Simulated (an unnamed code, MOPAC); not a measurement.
Molecule: C$_{2}$H$_{6}$BO, net charge 0, doublet state. SMILES: O[B]CC

Atoms: C1, C2, B3, O4, H5, H6, H7, H8, H9, H10. Bonds: C1-C2, C1-H5, C1-H6, C1-H7, C2-B3, C2-H8, C2-H9, B3-O4, O4-H10.

Bond lengths (Å) and angles (degrees) optimised at AM1 with MOPAC; MNDO with MOPAC; HF/3-21G with the unnamed code; PBE/6-31G* with the unnamed code, each started from the B3LYP-D3(BJ)/def2-TZVP structure (unnamed code) of the last column. A row stands for all coordinates that are equal there; 10 of 17 kinds are shown. 6-31G* holds six Cartesian d functions. No wavenumbers were computed at MNDO, PBE/6-31G*, so these may be saddle points.

```csv
coordinate,AM1,MNDO,HF/3-21G,PBE/6-31G*,B3LYP-D3(BJ)/def2-TZVP
C1-C2,1.499,1.525,1.547,1.537,1.531
C1-H5,1.117,1.109,1.084,1.104,1.091
C1-H6,1.118,1.111,1.084,1.104,1.092
C2-B3,1.549,1.563,1.576,1.577,1.564
C2-H8,1.116,1.116,1.091,1.111,1.099
B3-O4,1.320,1.314,1.369,1.362,1.345
O4-H10,0.963,0.945,0.963,0.977,0.962
C1-C2-B3,114.1,114.3,114.7,116.2,116.8
C2-B3-O4,126.2,128.1,122.9,121.5,122.8
C2-C1-H5,110.9,111.8,110.8,111.2,111.1
```

Mean signed difference of all 9 bond lengths from B3LYP-D3(BJ)/def2-TZVP: AM1 0.005 Å, MNDO 0.004 Å, HF/3-21G 0.002 Å, PBE/6-31G* 0.012 Å.
